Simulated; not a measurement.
Q: All-electron atom: Ra XIV in [Xe] 4f14 5d7. All-electron calculation, scalar-relativistic Kohn-Sham, PBEsol, spin-polarised, spherical densities, finite nucleus; open shells are filled with parallel spins first (spin-orbit coupling, left out, can overturn this in heavy ions); Fermi nuclear charge, rms radius 5.7211 fm. Program: a radial shooting solver on a logarithmic mesh with Libxc functionals. Some entries of the table are withheld. Estimate them.

orbital  occ.  eigenvalue (eV)  <1/r> (bohr^-1)  r(max) (bohr)
1s up       1        -104307.6            113.4       0.008788
1s down     1        -104307.6            113.4       0.008788
2s up       1        -19352.13            26.71        0.05168
2s down     1        -19351.55            26.71        0.05167
2p up       3        -16352.18            22.83        0.04364
2p down     3        -16351.69            22.83        0.04364
3s up       1        -4963.734            9.880         0.1459
3s down     1        -4963.459            9.880         0.1459
3p up       3        -4120.432            8.773         0.1476
3p down     3        -4120.135            8.774         0.1476
3d up       5        -3336.022            8.182         0.1204
3d down     5        -3335.572            8.182         0.1204
4s up       1        -1379.335            4.297         0.3259
4s down     1        -1378.782            4.297         0.3259
4p up       3        -1102.884            3.820         0.3461
4p down     3        -1102.353            3.820         0.3462
4d up       5        -807.0652            3.451         0.3499
4d down     5        -806.4416            3.451         0.3499
4f up       7              (1)            3.099         0.3071
4f down     7              (2)            3.102         0.3071
5s up       1        -450.3502            1.925            (3)
5s down     1        -447.5385            1.932            (4)
5p up       3        -364.8753            1.688         0.7557
5p down     3        -361.6622            1.692         0.7542
5d up       5        -268.5976            1.434         0.8520
5d down     2        -265.2063            1.434         0.8506

A: 
(1) 4f up eigenvalue (eV): -487.2899
(2) 4f down eigenvalue (eV): -486.5846
(3) 5s up r(max) (bohr): 0.6843
(4) 5s down r(max) (bohr): 0.6829

Run time: the run behind this needed 0.2 s of wall time on one thread (processor not recorded).
